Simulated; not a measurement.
Problem. All-electron atom: Rn3+ in [Xe] 4f14 5d10 6s1 6p4 (not the ground configuration). All-electron calculation, scalar-relativistic Kohn-Sham, PBE, spin-polarised, spherical densities, point nucleus; open shells are filled with parallel spins first (spin-orbit coupling, left out, can overturn this in heavy ions). Program: a radial shooting solver on a logarithmic mesh with Libxc functionals. Some entries of the table are withheld. Estimate them.

orbital,occ.,eigenvalue (eV),r(max) (bohr)
1s up,1,-98686.45,0.009115
1s down,1,-98686.34,0.009115
2s up,1,-17997.39,0.05338
2s down,1,-17997.34,0.05338
2p up,3,-15258.76,0.04490
2p down,3,-15258.69,0.04490
3s up,1,-4439.013,0.1507
3s down,1,-4438.949,0.1507
3p up,3,-3664.994,0.1519
3p down,3,-3664.926,0.1519
3d up,5,-2925.343,0.1239
3d down,5,-2925.280,0.1239
4s up,1,-1083.646,0.3373
4s down,1,-1083.542,0.3373
4p up,3,-830.3366,0.3577
4p down,3,-830.2239,0.3577
4d up,5,-552.6287,0.3622
4d down,5,-552.5008,0.3622
4f up,7,-249.9631,0.3207
4f down,7,-249.8240,0.3207
5s up,1,-234.7971,0.7193
5s down,1,-234.5190,0.7195
5p up,3,-160.8611,0.8004
5p down,3,-160.5446,0.8006
5d up,5,-79.1736,0.9339
5d down,5,-78.4979,0.9322
6s up,1,(1),(2)
6s down,0,(3),(4)
6p up,3,(5),1.930
6p down,1,(6),1.929

Solution. 
(1) 6s up eigenvalue (eV): -52.9697
(2) 6s up r(max) (bohr): 1.616
(3) 6s down eigenvalue (eV): -50.5739
(4) 6s down r(max) (bohr): 1.602
(5) 6p up eigenvalue (eV): -36.3926
(6) 6p down eigenvalue (eV): -33.9275

Cost: the calculation behind this took 0.44 s of wall time on one thread (processor not recorded).
